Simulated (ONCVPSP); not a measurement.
francium (Fr): one change to an ONCV potential, before and after

| Item | Value |
| --- | --- |
| Element | francium |
| Generator | ONCVPSP 4.0.1 |
| Type | optimised norm-conserving Vanderbilt (ONCV) |
| Functional | PBEsol |
| Relativity | scalar-relativistic |
| Frozen core | [Xe] 4f14 5d10 |
| Valence charge | 9 |
| Reference configuration | 6s2 6p6 7s1 |
| Partial waves | 6s+7s: rc 3.40 bohr, ncon 4, nbas 8, qcut 4 1/bohr, 3 projectors, debl 1.1 Ha; 6p: rc 3.05 bohr, ncon 4, nbas 9, qcut 4.9 1/bohr, 2 projectors, debl 3.8 Ha; d scattering state at 0.12 Ha: rc 3.40 bohr, ncon 4, nbas 8, qcut 2.6 1/bohr, 2 projectors, debl 3.7 Ha |
| Local potential | polynomial inside 2.20 bohr (lpopt 5, dvloc0 2 Ha) |
| Core correction | polynomial model core, fcfact 0.3 |

In the d channel the program set the typed energies aside and used 0.050, 3.750 Ha.

Change: local potential polynomial inside 2.20 bohr (lpopt 5, dvloc0 9 Ha).

Cutoffs: the cutoffs (Ha) at which the residual kinetic energy of the hardest occupied pseudo-wave falls to 1 and 0.1 mHa per electron; they do not see the model core or the augmentation charge, which bear on the density cutoff. Errors are all-electron minus pseudo energies relative to the spin-unpolarised reference configuration.

Question: Predict the effect on cutoff, ghosts and configuration errors.

Answer: The potential gets neither clearly harder nor softer (6.0 Ha and 8.1 Ha → 6.0 Ha and 8.1 Ha); a bound ghost appears in p, which as a rule spoils a file; the errors of the 4 common tests hardly move; the range in which the s phases agree widens (upper end 2.1 → at the end of the scan). In the separable form a ghost depends on how the local part lies against the semilocal potential of the channel, so the choice of the local part can create or remove one.

```tsv
quantity	base	changed
cutoff, loose	6.0 Ha	6.0 Ha
cutoff, tight	8.1 Ha	8.1 Ha
bound ghosts	none	p
GHOST(+) flags under 300 eV	s at 73.7 eV, d at 286.3 eV	none
error for 6s2 6p6 7s0, meV [ΔE 3.97 eV]	-0.9	-1.0
error for 6s2 6p6 7s0.5, meV [ΔE 1.52 eV]	-0.2	-0.2
error for 6s2 6p6 7s0 7p1, meV [ΔE 1.59 eV]	+1.4	+1.4
error for 6s2 6p5 7s1, meV [ΔE 16.32 eV]	-22	-22
s: phases at 3.45 bohr within 0.05 rad from the reference energy up to (Ha; the scan ends near 5)	2.1	to the end of the scan
p: phases at 3.09 bohr within 0.05 rad from the reference energy up to (Ha; the scan ends near 5)	0.7	0.7
d: phases at 3.45 bohr within 0.05 rad from the reference energy up to (Ha; the scan ends near 5)	0.4	0.4
rms error of d²Exc/dni dnj with the model core, mHa	1.36	1.36
```

Base: The cutoffs count occupied waves only; projector 2 of the d channel, the hardest unoccupied one, needs 33 Ha at the loose tolerance. Changed file: The cutoffs count occupied waves only; projector 2 of the d channel, the hardest unoccupied one, needs 33 Ha at the loose tolerance. A true bound ghost makes a file unfit for plane-wave use even where its test errors are small: the radial tests pick states by their node count and pass the ghost by.

Timing: two timed runs behind this needed 5.7 s of wall time each, on one thread (processor not recorded).
